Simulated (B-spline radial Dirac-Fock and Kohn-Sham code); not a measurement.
# Relativistic shifts of the levels of Ds³⁵⁺

System: darmstadtium as Ds³⁵⁺, [Xe] 4f14 5d7 (predicted ground configuration).

Both columns are ΔSCF binding energies of the configuration average from a radial B-spline solver: non-relativistic Hartree-Fock with a point nucleus, and Dirac-Fock with a finite nucleus and the Coulomb interaction alone, averaged over the two j levels with weights 2j+1.

| shell | Hartree-Fock (eV) | Dirac-Fock (eV) | shift (eV) | shift (%) |
| --- | --- | --- | --- | --- |
| 1s | 147439.5 | 184233.8 | +36794.25 | +24.96 |
| 2s | 27607.9 | 38174.3 | +10566.38 | +38.27 |
| 2p | 26867.8 | 30590.4 | +3722.59 | +13.86 |
| 3s | 8264.6 | 11071.1 | +2806.47 | +33.96 |
| 3p | 7891.2 | 8987.3 | +1096.10 | +13.89 |
| 4s | 3096.8 | 3936.9 | +840.09 | +27.13 |
| 4p | 2912.2 | 3238.0 | +325.77 | +11.19 |
| 4f | 2088.1 | 2011.7 | -76.35 | -3.66 |
| 5s | 1469.9 | 1745.9 | +276.03 | +18.78 |
| 5p | 1380.5 | 1486.9 | +106.41 | +7.71 |
| 5d | 1222.1 | 1223.2 | +1.08 | +0.09 |

Relativity binds 1s, 2s, 2p, 3s, 3p, 4s, 4p, 5s, 5p, 5d more strongly, among those listed most of all 2s in relative terms, and 4f more weakly, because the contracted s and p shells screen the nucleus better.

Values without a named source are computed, but for edge energies of neutral atoms, which are taken from tables.
